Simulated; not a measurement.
Reactions of C$_{2}$H$_{8}$OSi (`CC(O)[SiH3]`).

Gas-phase electronic energies from the program, PBE0-D4/def2-TZVP geometries. CBS: MP2 limit from def2 TZ/QZ plus the TZ coupled-cluster correction, frozen cores. This one scheme is used for every species, atoms too. For atomizations the MP2-based limit and the directly extrapolated one differ by several kJ/mol either way, and by 10 to 25 for some Ge, Se and Sn compounds, so smaller differences from it don't rank the levels. Double bonds are as drawn, so ΔE can hold a change between cis and trans. No spin–orbit coupling; open shells (•) take unrestricted orbitals. Spin–orbit coupling would lower the free atoms: a little for C, O, Si. def2 core potentials past Kr. Bonds to Se, Sn are less sure, by a few kJ/mol each and by 10 to 20 or more in all where they break to atoms, as the def2 sets lack core-valence functions. Scalar relativity is left out up to krypton. Each species was taken in one conformer, which may not be the lowest.

```csv
reaction,MP2/CBS(def2) (kJ/mol),HF/CBS(def2) (kJ/mol),CCSD(T)/CBS(def2) (kJ/mol)
`CC(O)[SiH3]` + `N[SiH](N)O` → `N[SiH](N)O[SiH3]` + ethanol,-127,-154,-126
`CC(O)[SiH3]` → `CC[SiH2]O`,-197,-192,-187
`CC(O)[SiH3]` + `[BH2][SnH2][OH]` → `[BH2][SnH2][SiH3]` + `CC(O)O`,1,-6,-5
`CC(O)[SiH3]` + `O[SiH](F)[SeH]` → `F[SiH]([SeH])O[SiH3]` + ethanol,-124,-149,-122
`CC(O)[SiH3]` → 2 C• + 8 H• + O• + Si•,4280,3149,4254
`CC(O)[SiH3]` → `CCO[SiH3]`,-112,-133,-109
`CC(O)[SiH3]` + `CO[SiH](N)O` → `CO[SiH](N)O[SiH3]` + ethanol,-129,-154,-127
`CC(O)[SiH3]` + CH₃SH → `CSC(O)[SiH3]` + CH₄,-13,9,-8
`CC(O)[SiH3]` + `NC/N=C/S` → `NC/N=C/[SiH3]` + `CC(O)S`,21,15,18
`CC(O)[SiH3]` + H₂ → `CC[SiH3]` + H₂O,-121,-127,-118
```

Largest T1 diagnostic: 0.014, for `[BH2][SnH2][OH]`.

Wall-clock times of runs on species here (2 to 15 atoms): PBE0-D4/def2-TZVP relaxation (22 runs), 0.15 s to 2.9 min each on 2 to 4 threads, plus one NVIDIA H100 GPU for 2 of the runs; PBE0-D4/def2-TZVP vibrational analysis (18 runs), 0.15 s to 2.9 min each on 2 to 4 threads. They ran on various AMD EPYC, Arm Neoverse and Intel Xeon processors (where recorded). Some hosts and some GPUs were shared, so the times are rough. The program was a development build.
